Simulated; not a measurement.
Species: the americium ion Am10+. Configuration: [Hg] 5f3 6p2. Calculated with a radial shooting solver on a logarithmic mesh with Libxc functionals: non-relativistic Kohn-Sham, TPSS, spin-polarised, spherical densities, point nucleus; open shells are filled with parallel spins first (spin-orbit coupling, left out, can overturn this in heavy ions); meta-GGA in the generalised Kohn-Sham scheme; relativity is left out, which matters for an element this heavy.

Normalised radial functions P(r) = r R(r), r in bohr:

r            5d up    6p up
0.0006118   0.0000   0.0004
0.0009424   0.0000   0.0009
0.001452    0.0000   0.0022
0.002236    0.0001   0.0050
0.003444    0.0005   0.0111
0.005305    0.0017   0.0242
0.008171    0.0056   0.0498
0.01259     0.0179   0.0947
0.01939     0.0528   0.1575
0.02986     0.1392   0.2060
0.046       0.3061   0.1541
0.07142     0.5004  -0.0769
0.11        0.4301  -0.2871
0.1695     -0.1885  -0.0326
0.261      -0.7477   0.3993
0.4021     -0.0502  -0.0505
0.6193      1.1688  -0.5851
0.954       1.0827   0.3036
1.469       0.3217   1.0181
2.263       0.0255   0.4367
3.486       0.0003   0.0360

5d up: eigenvalue -268.03 eV, 2 radial nodes at r = 0.153, 0.409 bohr, <r> = 0.804 bohr, 90 % of the charge inside 1.16 bohr. 6p up: eigenvalue -146.57 eV, 4 radial nodes at r = 0.0634, 0.174, 0.392, 0.859 bohr, <r> = 1.50 bohr, 90 % of the charge inside 2.08 bohr.

Time and hardware: the calculation behind this took 0.24 s (wall time) on one thread (processor not recorded).
